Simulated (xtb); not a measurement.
xtb input (GFN2-xTB):

```bash
xtb mol.xyz --gfn 2 --ohess tight --chrg -1 --uhf 0
```
mol.xyz:
```
11

N     -2.03058912    -0.69550154    -0.31290504
Si    -0.98244711     0.62723104     0.24410068
N      0.57227909     0.33471952     0.65330010
Si     1.73419386    -0.40100147    -0.53457111
H     -1.69710356    -1.04529817    -1.22118747
H     -2.02131796    -1.52258624     0.28535414
H     -1.71906877     1.16228343     1.51702355
H     -1.16760540     1.65398122    -0.79953544
H      0.89358345     0.49076972     1.66078808
H      2.98707474     0.39392199    -0.22391812
H      2.23075008    -1.68853029     0.24715398
```

End of the output:

```
       4    188.29    -0.66922 ( 99.51%)    -0.66357 (  0.49%)    -0.66919
       5    241.66    -0.53388 ( 99.82%)    -0.58969 (  0.18%)    -0.53398
   ------------------------------------------------------------------------

   temp. (K)  partition function   enthalpy   heat capacity  entropy
                                   cal/mol     cal/K/mol   cal/K/mol   J/K/mol
 298.15  VIB   40.7                 2843.767     19.622     16.865
         ROT  0.118E+06              888.752      2.981     26.187
         INT  0.479E+07             3732.520     22.603     43.052
         TR   0.843E+27             1481.254      4.968     39.427
         TOT                        5213.7736    27.5707    82.4789   345.0917

       T/K    H(0)-H(T)+PV         H(T)/Eh          T*S/Eh         G(T)/Eh
   ------------------------------------------------------------------------
    298.15    0.830868E-02    0.786549E-01    0.391884E-01    0.394665E-01
   ------------------------------------------------------------------------

         :::::::::::::::::::::::::::::::::::::::::::::::::::::
         ::                  THERMODYNAMIC                  ::
         :::::::::::::::::::::::::::::::::::::::::::::::::::::
         :: total free energy         -13.004631030152 Eh   ::
         ::.................................................::
         :: total energy              -13.044097562026 Eh   ::
         :: zero point energy           0.070346241228 Eh   ::
         :: G(RRHO) w/o ZPVE           -0.030879709353 Eh   ::
         :: G(RRHO) contrib.            0.039466531874 Eh   ::
         :::::::::::::::::::::::::::::::::::::::::::::::::::::

optimized geometry written to: xtbopt.xyz

           -------------------------------------------------
          | TOTAL ENERGY              -13.044097562026 Eh   |
          | TOTAL ENTHALPY            -12.965442643769 Eh   |
          | TOTAL FREE ENERGY         -13.004631030152 Eh   |
          | GRADIENT NORM               0.000222541644 Eh/α |
          | HOMO-LUMO GAP               3.267216729634 eV   |
           -------------------------------------------------

------------------------------------------------------------------------
------------------------------------------------------------------------
Note: The following floating-point exceptions are signalling: IEEE_UNDERFLOW_FLAG IEEE_DENORMAL
normal termination of xtb
 total:
 SCF:
 ANC optimizer:
 analytical hessian:
```

It need not be the lowest isomer of its formula. Whether it binds its extra electron was not tested at this geometry.
